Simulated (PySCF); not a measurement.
CH$_{8}$AlP (SMILES P.[CH3][AlH2]), singlet, geometry from GFN2-xTB (such geometries of metal compounds can be far from the true shape); CASSCF(6,5)/6-31G* in PySCF.

Input for PySCF:
```python
from pyscf import gto, scf, mcscf
import numpy

mol = gto.M(
    atom='''
Al   -0.63182231   -0.18997562    0.81072501
H     0.24253712   -1.40285027    1.32107004
H    -2.00197296   -0.64355305    0.20681078
C    -0.28056921    1.65828207    1.45956267
H    -1.21019449    2.19408379    1.68884174
H     0.26799510    2.29616260    0.75431857
H     0.30662241    1.66198188    2.38688122
P     0.61655423   -0.56779514   -1.35540810
H     1.94500519   -0.84609973   -1.08758871
H     0.82955223   -0.32844541   -2.70623215
H     0.26924729   -1.89436202   -1.52978110
''',
    basis='6-31g*',
    verbose=4,
)

mf = scf.RHF(mol)
mf.kernel()
mc = mcscf.CASSCF(mf, 5, 6)
mc.fix_spin_(ss=0.0)
mc.kernel()
occ = numpy.linalg.eigvalsh(mc.fcisolver.make_rdm1(mc.ci, mc.ncas, mc.nelecas))[::-1]
ss = mc.fcisolver.spin_square(mc.ci, mc.ncas, mc.nelecas)[0]
print('natural occupations', occ.round(4), ' <S^2>', round(ss, 4))
```

It wrote (shortened):

```
PySCF version 2.14.0

[INPUT] verbose = 4
[INPUT] num. atoms = 11
[INPUT] num. electrons = 42
[INPUT] charge = 0
[INPUT] spin (= nelec alpha-beta = 2S) = 0
[INPUT] symmetry False subgroup None
[INPUT] Mole.unit = angstrom
[INPUT] Symbol           X                Y                Z      unit          X                Y                Z       unit  Magmom
[INPUT]  1 Al    -0.631822310000  -0.189975620000   0.810725010000 AA   -1.193971125290  -0.359001892144   1.532048231235 Bohr   0.0
[INPUT]  2 H      0.242537120000  -1.402850270000   1.321070040000 AA    0.458328731841  -2.651002804072   2.496460566968 Bohr   0.0
[INPUT]  3 H     -2.001972960000  -0.643553050000   0.206810780000 AA   -3.783180603185  -1.216139011129   0.390815733808 Bohr   0.0
[INPUT]  4 C     -0.280569210000   1.658282070000   1.459562670000 AA   -0.530198965886   3.133698949577   2.758173707939 Bohr   0.0
[INPUT]  5 H     -1.210194490000   2.194083790000   1.688841740000 AA   -2.286936143558   4.146217457448   3.191448356334 Bohr   0.0
[INPUT]  6 H      0.267995100000   2.296162600000   0.754318570000 AA    0.506437341725   4.339118451469   1.425455507974 Bohr   0.0
[INPUT]  7 H      0.306622410000   1.661981880000   2.386881220000 AA    0.579432378554   3.140690577190   4.510551797668 Bohr   0.0
[INPUT]  8 P      0.616554230000  -0.567795140000  -1.355408100000 AA    1.165118635642  -1.072977309459  -2.561350096017 Bohr   0.0
[INPUT]  9 H      1.945005190000  -0.846099730000  -1.087588710000 AA    3.675527119958  -1.598896763768  -2.055244798069 Bohr   0.0
[INPUT] 10 H      0.829552230000  -0.328445410000  -2.706232150000 AA    1.567626520722  -0.620671871770  -5.114037592993 Bohr   0.0
[INPUT] 11 H      0.269247290000  -1.894362020000  -1.529781100000 AA    0.508803637881  -3.579825398578  -2.890867309536 Bohr   0.0

nuclear repulsion = 143.111200419139
number of shells = 38
number of NR pGTOs = 161
number of NR cGTOs = 66
basis = 6-31g*
ecp = {}

******** <class 'pyscf.scf.hf.RHF'> ********
method = RHF
initial guess = minao
damping factor = 0
level_shift factor = 0
DIIS = <class 'pyscf.scf.diis.CDIIS'>
diis_start_cycle = 1
diis_space = 8
diis_damp = 0
SCF conv_tol = 1e-09
SCF conv_tol_grad = None
SCF max_cycles = 50
direct_scf = True
direct_scf_tol = 1e-13
Set gradient conv threshold to 3.16228e-05
Initial guess from minao.
init E= -624.864540790842
  HOMO = -0.305223592561823  LUMO = 0.0490320294055393  gap/eV = 9.63979
cycle= 1 E= -625.067765557552  delta_E= -0.203  |g|= 0.289  |ddm|=  2.4
  HOMO = -0.367461056273653  LUMO = 0.0912880614459617  gap/eV = 12.48320
cycle= 2 E= -625.107510038625  delta_E= -0.0397  |g|= 0.0791  |ddm|= 0.425
  HOMO = -0.394307767446007  LUMO = 0.10350668375141  gap/eV = 13.54622
cycle= 3 E= -625.110803394473  delta_E= -0.00329  |g|= 0.0281  |ddm|= 0.157
  HOMO = -0.387606531810038  LUMO = 0.104573333928878  gap/eV = 13.39290
cycle= 4 E= -625.11115316786  delta_E= -0.00035  |g|= 0.0056  |ddm|= 0.0511
  HOMO = -0.388796339060148  LUMO = 0.104369758020761  gap/eV = 13.41973
cycle= 5 E= -625.111168254334  delta_E= -1.51e-05  |g|= 0.00128  |ddm|= 0.0122
  HOMO = -0.388824094337826  LUMO = 0.104375450255503  gap/eV = 13.42064
cycle= 6 E= -625.11116947641  delta_E= -1.22e-06  |g|= 0.000237  |ddm|= 0.00432
  HOMO = -0.388868059303328  LUMO = 0.104359548613134  gap/eV = 13.42141
cycle= 7 E= -625.111169520204  delta_E= -4.38e-08  |g|= 4.63e-05  |ddm|= 0.000883
  HOMO = -0.388860978387069  LUMO = 0.104365028993953  gap/eV = 13.42136
cycle= 8 E= -625.11116952197  delta_E= -1.77e-09  |g|= 1.09e-05  |ddm|= 0.000132
  HOMO = -0.388862459131108  LUMO = 0.104363074822211  gap/eV = 13.42135
cycle= 9 E= -625.111169522081  delta_E= -1.1e-10  |g|= 2.97e-06  |ddm|= 3.28e-05
  HOMO = -0.388862119359724  LUMO = 0.10436335107982  gap/eV = 13.42135
Extra cycle  E= -625.111169522089  delta_E= -7.84e-12  |g|= 1.29e-06  |ddm|= 7.3e-06
converged SCF energy = -625.111169522089

******** <class 'pyscf.mcscf.mc1step.CASSCF'> ********
CAS (3e+3e, 5o), ncore = 18, nvir = 43
max_cycle_macro = 50
max_cycle_micro = 4
conv_tol = 1e-07
conv_tol_grad = None
orbital rotation max_stepsize = 0.02
orbital rotation threshold for CI restart = 0.01
augmented hessian ah_max_cycle = 30
augmented hessian ah_conv_tol = 1e-12
augmented hessian ah_linear dependence = 1e-14
augmented hessian ah_level shift = 1e-08
augmented hessian ah_start_tol = 2.5
augmented hessian ah_start_cycle = 3
augmented hessian ah_grad_trust_region = 3
kf_trust_region = 3
kf_interval = 4
ci_response_space = 4
ci_grad_trust_region = 3
with_dep4 0
natorb = False
canonicalization = True
sorting_mo_energy = False
ao2mo_level = 2
internal_rotation = False
******** <class 'pyscf.fci.addons.SpinPenaltyFCISolver'> ********
max. cycles = 50
conv_tol = 1e-08
davidson only = True
linear dependence = 1e-12
level shift = 0.001
max iter space = 12
nroots = 1
pspace_size = 400
spin = None
CASCI E = -625.112847633666  S^2 = 0.0000000
Set conv_tol_grad to 0.000316228
macro iter   1 ( 21 JK    4 micro), CASSCF E = -625.117880579777  dE = -5.03294611e-03  S^2 = 0.0000000
               |grad[o]|=0.00443  |grad[c]|=0.0312  |ddm|=0.0194  |maxRot[o]|=0.275
macro iter   2 ( 21 JK    4 micro), CASSCF E = -625.122683921433  dE = -4.80334166e-03  S^2 = 0.0000000
               |grad[o]|=0.0091  |grad[c]|=0.0298  |ddm|=0.0259  |maxRot[o]|=0.192
macro iter   3 ( 21 JK    4 micro), CASSCF E = -625.126162495470  dE = -3.47857404e-03  S^2 = 0.0000000
               |grad[o]|=0.00746  |grad[c]|=0.017  |ddm|=0.0253  |maxRot[o]|=0.309
macro iter   4 ( 21 JK    4 micro), CASSCF E = -625.128522508658  dE = -2.36001319e-03  S^2 = 0.0000000
               |grad[o]|=0.00901  |grad[c]|=0.0475  |ddm|=0.0504  |maxRot[o]|=0.258
macro iter   5 ( 17 JK    4 micro), CASSCF E = -625.130013109934  dE = -1.49060128e-03  S^2 = 0.0000000
               |grad[o]|=0.0159  |grad[c]|=0.0294  |ddm|=0.0129  |maxRot[o]|=0.126
macro iter   6 ( 21 JK    4 micro), CASSCF E = -625.130917772528  dE = -9.04662595e-04  S^2 = 0.0000000
               |grad[o]|=0.0122  |grad[c]|=0.00821  |ddm|=0.00841  |maxRot[o]|=0.172
macro iter   7 ( 21 JK    4 micro), CASSCF E = -625.131203356251  dE = -2.85583722e-04  S^2 = 0.0000000
               |grad[o]|=0.00782  |grad[c]|=0.0153  |ddm|=0.00675  |maxRot[o]|=0.105
macro iter   8 ( 17 JK    4 micro), CASSCF E = -625.131501839669  dE = -2.98483418e-04  S^2 = 0.0000000
               |grad[o]|=0.00718  |grad[c]|=0.00903  |ddm|=0.00342  |maxRot[o]|= 0.12
macro iter   9 ( 17 JK    4 micro), CASSCF E = -625.131754239619  dE = -2.52399950e-04  S^2 = 0.0000000
               |grad[o]|=0.00556  |grad[c]|=0.0152  |ddm|=0.00253  |maxRot[o]|=0.111
macro iter  10 (  7 JK    2 micro), CASSCF E = -625.132034710480  dE = -2.80470861e-04  S^2 = 0.0000000
               |grad[o]|=0.00448  |grad[c]|=0.00281  |ddm|=0.00303  |maxRot[o]|=0.0699
macro iter  11 (  7 JK    2 micro), CASSCF E = -625.132254893134  dE = -2.20182654e-04  S^2 = 0.0000000
               |grad[o]|=0.00394  |grad[c]|=0.00148  |ddm|=0.00203  |maxRot[o]|=0.0699
macro iter  12 (  7 JK    2 micro), CASSCF E = -625.132479746010  dE = -2.24852876e-04  S^2 = 0.0000000
               |grad[o]|=0.00367  |grad[c]|=0.00212  |ddm|=0.00209  |maxRot[o]|=0.0699
macro iter  13 (  7 JK    2 micro), CASSCF E = -625.132745790112  dE = -2.66044102e-04  S^2 = 0.0000000
               |grad[o]|=0.0036  |grad[c]|=0.00172  |ddm|=0.00271  |maxRot[o]|=0.0691
macro iter  14 (  7 JK    2 micro), CASSCF E = -625.133050855481  dE = -3.05065369e-04  S^2 = 0.0000000
               |grad[o]|=0.00367  |grad[c]|=0.0025  |ddm|=0.00308  |maxRot[o]|=0.0698
macro iter  15 (  7 JK    2 micro), CASSCF E = -625.133395017214  dE = -3.44161733e-04  S^2 = 0.0000000
               |grad[o]|=0.00387  |grad[c]|=0.00422  |ddm|=0.00326  |maxRot[o]|=0.0699
macro iter  16 (  7 JK    2 micro), CASSCF E = -625.133782807653  dE = -3.87790439e-04  S^2 = 0.0000000
               |grad[o]|=0.00412  |grad[c]|=0.00524  |ddm|=0.00337  |maxRot[o]|=0.0699
macro iter  17 ( 17 JK    4 micro), CASSCF E = -625.133687818274  dE =  9.49893792e-05  S^2 = 0.0000000
               |grad[o]|=0.00432  |grad[c]|=0.0397  |ddm|=0.00593  |maxRot[o]|=0.108
macro iter  18 ( 21 JK    4 micro), CASSCF E = -625.133939726043  dE = -2.51907769e-04  S^2 = 0.0000000
               |grad[o]|=0.0051  |grad[c]|=0.00683  |ddm|=0.00165  |maxRot[o]|=0.0222
macro iter  19 (  7 JK    2 micro), CASSCF E = -625.134377773690  dE = -4.38047648e-04  S^2 = 0.0000000
               |grad[o]|=0.00507  |grad[c]|=0.00199  |ddm|=0.00279  |maxRot[o]|=0.038
macro iter  20 (  7 JK    2 micro), CASSCF E = -625.135049664203  dE = -6.71890513e-04  S^2 = 0.0000000
               |grad[o]|=0.00509  |grad[c]|=0.00539  |ddm|=0.00537  |maxRot[o]|=0.0517
macro iter  21 (  7 JK    2 micro), CASSCF E = -625.135976836550  dE = -9.27172347e-04  S^2 = 0.0000000
               |grad[o]|=0.00508  |grad[c]|= 0.01  |ddm|=0.00756  |maxRot[o]|=0.0601
macro iter  22 ( 17 JK    4 micro), CASSCF E = -625.138011055738  dE = -2.03421919e-03  S^2 = 0.0000000
               |grad[o]|=0.00484  |grad[c]|=0.0299  |ddm|=0.015  |maxRot[o]|= 0.17
macro iter  23 (  6 JK    2 micro), CASSCF E = -625.139517716960  dE = -1.50666122e-03  S^2 = 0.0000000
               |grad[o]|=0.00871  |grad[c]|=0.00891  |ddm|=0.00908  |maxRot[o]|=0.0481
macro iter  24 ( 20 JK    4 micro), CASSCF E = -625.141892265183  dE = -2.37454822e-03  S^2 = 0.0000000
               |grad[o]|=0.0075  |grad[c]|=0.0175  |ddm|=0.0116  |maxRot[o]|=0.156
macro iter  25 ( 17 JK    4 micro), CASSCF E = -625.141437222770  dE =  4.55042413e-04  S^2 = 0.0000000
               |grad[o]|=0.00697  |grad[c]|=0.0407  |ddm|=0.00319  |maxRot[o]|=0.109
macro iter  26 ( 21 JK    4 micro), CASSCF E = -625.141566314015  dE = -1.29091245e-04  S^2 = 0.0000000
               |grad[o]|=0.00526  |grad[c]|=0.00469  |ddm|=0.000999  |maxRot[o]|=0.00867
macro iter  27 (  7 JK    2 micro), CASSCF E = -625.141812515995  dE = -2.46201980e-04  S^2 = 0.0000000
               |grad[o]|=0.00389  |grad[c]|=0.00248  |ddm|=0.00113  |maxRot[o]|=0.0381
macro iter  28 (  7 JK    2 micro), CASSCF E = -625.142090076487  dE = -2.77560492e-04  S^2 = 0.0000000
               |grad[o]|=0.00302  |grad[c]|=0.00591  |ddm|=0.00167  |maxRot[o]|=0.0516
macro iter  29 (  6 JK    2 micro), CASSCF E = -625.142205161063  dE = -1.15084577e-04  S^2 = 0.0000000
               |grad[o]|=0.00175  |grad[c]|=0.00562  |ddm|=0.000973  |maxRot[o]|=0.0429
macro iter  30 ( 17 JK    4 micro), CASSCF E = -625.142199857799  dE =  5.30326440e-06  S^2 = 0.0000000
               |grad[o]|=0.000571  |grad[c]|=0.000793  |ddm|=0.000569  |maxRot[o]|=0.0301
macro iter  31 ( 21 JK    4 micro), CASSCF E = -625.142202719199  dE = -2.86139971e-06  S^2 = 0.0000000
               |grad[o]|=0.000496  |grad[c]|=0.000791  |ddm|=5.88e-05  |maxRot[o]|=0.00583
macro iter  32 (  6 JK    2 micro), CASSCF E = -625.142212263581  dE = -9.54438258e-06  S^2 = 0.0000000
               |grad[o]|=0.000306  |grad[c]|=0.000704  |ddm|=0.000118  |maxRot[o]|=0.0264
macro iter  33 (  3 JK    1 micro), CASSCF E = -625.142214599341  dE = -2.33575986e-06  S^2 = 0.0000000
               |grad[o]|=0.00014  |grad[c]|=0.000482  |ddm|=8.86e-05  |maxRot[o]|=0.0145
macro iter  34 (  4 JK    1 micro), CASSCF E = -625.142214984425  dE = -3.85083467e-07  S^2 = 0.0000000
               |grad[o]|=6.88e-05  |grad[c]|=0.000328  |ddm|=8.59e-05  |maxRot[o]|=0.00699
macro iter  35 (  3 JK    1 micro), CASSCF E = -625.142215014380  dE = -2.99555722e-08  S^2 = 0.0000000
               |grad[o]|=4.27e-05  |grad[c]|=0.000136  |ddm|=5.21e-05  |maxRot[o]|=0.000289
1-step CASSCF converged in  35 macro (440 JK 101 micro) steps
CASSCF canonicalization
Density matrix diagonal elements [1.99442107 1.97616432 1.98554669 0.02318639 0.02068153]
CASSCF energy = -625.142215014380
CASCI E = -625.142215014380  E(CI) = -9.28917510743452  S^2 = 0.0000000
natural occupations [1.9978 1.9822 1.9763 0.0236 0.02  ]  <S^2> 0.0
```
